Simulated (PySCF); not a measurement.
Bonds (- single, = double, # triple, : aromatic): C1=C2 1.328 Å, C2-C3 1.454 Å, C3=N4 1.256 Å, N4-Si5 1.724 Å, Si5-N6 1.727 Å. C1 carries H7, H8; C2 carries H9; C3 carries H10; Si5 carries H11, H12; N6 carries H13, H14. Stereochemistry as in C=C/C=N\[SiH2]N. H8 is cis to C3; H7 is trans to C3.

How the numbers were obtained: GIAO PBE0/pcSseg-1 shieldings, GFN2-xTB structure, in PySCF 2.14 (relativity neglected, no solvent model, one computed conformer, averaged over atoms made equivalent by symmetry, fast rotation or ring inversion).

List the cross peaks expected in HSQC, COSY and HMBC spectra.

Results:



HSQC (one-bond C–H):
| δH | δC |
| --- | --- |
| 8.62 (H10) | 173.2 (C3) |
| 6.46 (H9) | 142.9 (C2) |
| 6.22 (H7) | 136.9 (C1) |
| 5.94 (H8) | 136.9 (C1) |

COSY cross peaks (H two or three bonds apart, from the bond graph; peaks can be absent where the dihedral angle is near 90°):
| δH | δH |
| --- | --- |
| 8.62 (H10) | 6.46 (H9) |
| 6.46 (H9) | 6.22 (H7) |
| 6.46 (H9) | 5.94 (H8) |
| 6.22 (H7) | 5.94 (H8) |

HMBC (two and three bonds, from the bond graph):
| δH | δC |
| --- | --- |
| 8.62 (H10) | 142.9 (C2), 136.9 (C1) |
| 6.46 (H9) | 173.2 (C3), 136.9 (C1) |
| 6.22 (H7) | 173.2 (C3), 142.9 (C2) |
| 5.94 (H8) | 173.2 (C3), 142.9 (C2) |
| 5.20 (H11/H12) | 173.2 (C3) |

Chemical shifts δ = σref − σ; 1H, 13C vs TMS, all at this level.

Short H···H contacts in this conformer between protons four or more bonds apart (candidates for NOE cross peaks, intensity ∝ r⁻⁶): H8···H10 2.43 Å, H9···H12 2.62 Å.

The OH or NH signal is concentration- and solvent-dependent in practice; the value given is the gas-phase one. Shifts are as computed. Against solution values, carbons near 30 ppm lie about +3 ppm off and those near 130 ppm about +5 ppm. Of 1309 compounds with measured shifts, 239 miss one by over three times the rms of a fit or turn the order of signals round; such compounds aren't used in these exercises.

Time and hardware: the PBE0/pcSseg-1 NMR shielding run behind this (14 atoms in its input) took 38 s of wall time on one thread of Arm Neoverse N1, with a peak memory of 0.7 GiB. The host was shared with other jobs.
